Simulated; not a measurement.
Reactions of C₂H₁₀B₂Si, SMILES `BC(C)B[SiH3]`.

Calculated with an electronic-structure code (gas phase, PBE0-D4/def2-TZVP geometries, no zero-point term in ΔE). CCSD(T)/CBS is the MP2 limit (def2-TZVPP, def2-QZVPP) plus CCSD(T) − MP2 in def2-TZVPP, frozen cores. This one scheme is used for every species. DFT in def2-TZVPP. def2 core potentials past Kr. For Br, Te outer-core shells are correlated without core-valence functions, which leaves a few kJ/mol of doubt a bond. Scalar relativity is left out up to krypton. Each species was taken in one conformer, which may not be the lowest.

| reaction | PBE0-D4 (eV) | r2SCAN-D4 (eV) |
| --- | --- | --- |
| `BC(C)B[SiH3]` + HBr → `BC(B)C` + `[SiH3]Br` | -1.01 | -1.05 |
| `BC(C)B[SiH3]` + `BOB` → `BOB[SiH3]` + `BC(B)C` | 0.11 | 0.11 |
| `BC(C)B[SiH3]` + `CC[TeH]` → `CC[Te][SiH3]` + `BC(B)C` | -0.73 | -0.74 |
| `BC(C)B[SiH3]` + `OB(S)S` → `[SiH3]OB(S)S` + `BC(B)C` | -0.91 | -1.00 |

**Question.** Give the CCSD(T)/CBS values in the same order. (Best estimate.)

**Answer.** The program gave: -1.11, 0.10, -0.79, -1.08 eV.

Largest T1 diagnostic: 0.013, for `BOB[SiH3]`.

Wall times of runs on species here (2 to 15 atoms): PBE0-D4/def2-TZVPP single point (10 runs), 0.5 to 7.5 s each; PBE0-D4/def2-TZVP vibrational analysis (7 runs), 3.5 s to 5.2 min each. They ran on 2 to 4 threads of various AMD EPYC, Arm Neoverse and Intel Xeon processors (where recorded). Some hosts were shared, and the program was a development build.
